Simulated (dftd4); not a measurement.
F₅OSi₂, charge +1, singlet, at a GFN2-xTB geometry (a state made from the parent by changing its charge); D4 for b97d (dftd4).

Here is a job for dftd4.
```
$ dftd4 mol.xyz --func b97d --charge 1 --json dftd4.json --noedisp

# file mol.xyz
8

F      2.52606078    -1.37086300     0.02894850
Si     1.70176442    -0.09884788    -0.25710562
F      2.52661788     1.08525068    -0.80212720
O      0.18977951    -0.01893190    -0.02059400
Si    -1.49023487     0.08533980     0.22694552
F     -1.61934745     1.12209187     1.37565605
F     -1.90269883    -1.36080255     0.61210987
F     -2.02837124     0.56216390    -1.14936577
```

### Question
What does dftd4 print? Leave out banner, timings and long lists.

### Answer

```
                    ____  _____ _____     ____  _  _
      -------------|  _ \|  ___|_   _|---|  _ \| || |------------
     |             | | | | |_    | | ___ | | | | || |_           |
     |             | |_| |  _|   | ||___|| |_| |__   _|          |
     |             |____/|_|     |_|     |____/   |_|            |
     |             ===================================           |
     |            E. Caldeweyher, S. Ehlert & S. Grimme          |
     |          Mulliken Center for Theoretical Chemistry        |
     |                    University of Bonn                     |
      -----------------------------------------------------------

Rational (Becke-Johnson) damping: b97d-D4-ATM
---------------------
  s6         1.0000
  s8         1.6946
  s9         1.0000
  a1         0.2890
  a2         4.1341
 alp        16.0000
--------------------

Dispersion energy:      -3.2830957374262E-02 Eh

[Info] JSON dump of results written to 'dftd4.json'
```
